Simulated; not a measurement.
Reactions of BrCdHO, SMILES `[OH][Cd][Br]`.

Program: an electronic-structure code. Geometries: PBE0-D4/def2-TZVP. ΔE: electronic, gas phase. CBS: MP2 limit from def2 TZ/QZ plus the TZ coupled-cluster correction, frozen cores. This one scheme is used for every species, atoms too. No spin–orbit coupling; open shells (•) take unrestricted orbitals. Spin–orbit coupling would lower the free atoms: a little for O; clearly for Br. def2 core potentials past Kr. Bonds to Br, Cd are less sure, by a few kJ/mol each and by 10 to 20 or more in all where they break to atoms, as the def2 sets lack core-valence functions. Scalar relativity is left out up to krypton. One conformer a species, not always the lowest.

| reaction | CCSD(T)/CBS(def2) (kJ/mol) |
| --- | --- |
| `[OH][Cd][Br]` + H₂S → `[OH][Cd][SH]` + HBr | ? |
| `[OH][Cd][Br]` + CH₄ → `[CH3][Cd][Br]` + H₂O | 15 |
| `[OH][Cd][Br]` + HBr → `[Br][Cd][Br]` + H₂O | -143 |
| `[OH][Cd][Br]` + H–F → `[F][Cd][Br]` + H₂O | -28 |
| `[OH][Cd][Br]` + CH₃SH → `C[S][Cd][OH]` + HBr | 64 |
| `[OH][Cd][Br]` + NH₃ → `[NH2][Cd][Br]` + H₂O | 12 |
| `[OH][Cd][Br]` → Br• + Cd (atom) + H• + O• | ? |
| `[OH][Cd][Br]` + H–F → `[OH][Cd][F]` + HBr | 115 |
| `[OH][Cd][Br]` + HCl → `[Cl][Cd][Br]` + H₂O | ? |
| `[OH][Cd][Br]` + H₂O → `[OH][Cd][OH]` + HBr | 143 |

**Question.** Fill in the missing values. (An estimate is asked.)

**Answer.** Computed: `[OH][Cd][Br]` + H₂S → `[OH][Cd][SH]` + HBr: +51.5 kJ/mol; `[OH][Cd][Br]` → Br• + Cd (atom) + H• + O•: +953.6 kJ/mol; `[OH][Cd][Br]` + HCl → `[Cl][Cd][Br]` + H₂O: -117.7 kJ/mol.

Largest T1 diagnostic: 0.017, for `[OH][Cd][F]`.

Wall-clock times of runs on species here (2 to 8 atoms): PBE0-D4/def2-TZVP relaxation (18 runs), 0.6 to 30 s each; PBE0-D4/def2-TZVP vibrational analysis (18 runs), 0.8 to 72 s each. They ran on 2 to 4 threads of various AMD EPYC, Arm Neoverse and Intel Xeon processors (where recorded). Some hosts were shared, and the program was a development build.
